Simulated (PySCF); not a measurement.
A series of substituents X on one scaffold: cyclopropyl-X. All species are isolated molecules in the gas phase. One relaxed conformer stands for each flexible species; it need not be the lowest. Strings in code marks are SMILES.

The HOMO from two functionals at the same geometries (B3LYP-D3(BJ)/def2-TZVP), both in PySCF: PBE-D3(BJ)/def2-TZVP and B3LYP-D3(BJ)/def2-TZVP. B3LYP has the VWN-RPA correlation part, as in Gaussian. 

| species | PBE-D3(BJ)/def2-TZVP (eV) |
|---|---|
| X = methoxy | -5.71 |
| X = amino (`NC1CC1`) | -5.42 |
| X = silyl (`[SiH3]C1CC1`) | -7.05 |
| X = vinyl | -5.77 |
| X = thioformyl (`C1(C=S)CC1` (S–C–C–C torsion 147°)) | -5.04 |
| X = AlH2 (`[AlH2][CH]1CC1`) | -6.41 |

**Question.** What does B3LYP-D3(BJ)/def2-TZVP give for each?

**Answer.** 
- X = methoxy: -6.97
- X = amino (`NC1CC1`): -6.65
- X = silyl (`[SiH3]C1CC1`): -8.07
- X = vinyl: -6.64
- X = thioformyl (`C1(C=S)CC1` (S–C–C–C torsion 147°)): -6.04
- X = AlH2 (`[AlH2][CH]1CC1`): -7.42
Over these rows, drawn at random from the members with no instability flagged (it was tested for open shells, ions and some series alone), PBE minus B3LYP-D3(BJ): mean +1.07 eV, from +0.87 eV to +1.26 eV.
